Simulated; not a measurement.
Question: Charge is removed step by step from the 7s1/2 level of Cn, starting from [Rn] 5f14 6d10 7s2. All-electron calculation, Dirac Kohn-Sham, BLYP, spin-unpolarised, spherical densities, finite nucleus; Fermi nuclear charge, rms radius 6.07 fm (estimated from 0.836 A^(1/3) + 0.57 fm). Program: a radial shooting solver on a logarithmic mesh with Libxc functionals. At the starting occupation the eigenvalue is -9.226 eV. Estimate the energy to remove one whole electron from this level, the eigenvalue at the end, and how far E(n) bends from a straight line.

Answer: Delta-SCF 13.370 eV; final eigenvalue -17.641 eV; the deviation from the straight line is -1.052 eV at 0.5 electron removed, the largest on the grid computed. Slater's transition state (half an electron removed) gives 13.339 eV. Integrating minus the eigenvalue over the occupation (Janak's theorem) gives 13.370 eV. The mean slope of the eigenvalue, de/dn, is 8.41 eV per electron.

Time and hardware: 9 timed runs behind this took 0.18 to 0.2 s of wall time each (median 0.19 s), on one thread of Arm Neoverse V2. The hosts were shared, so the times are rough.
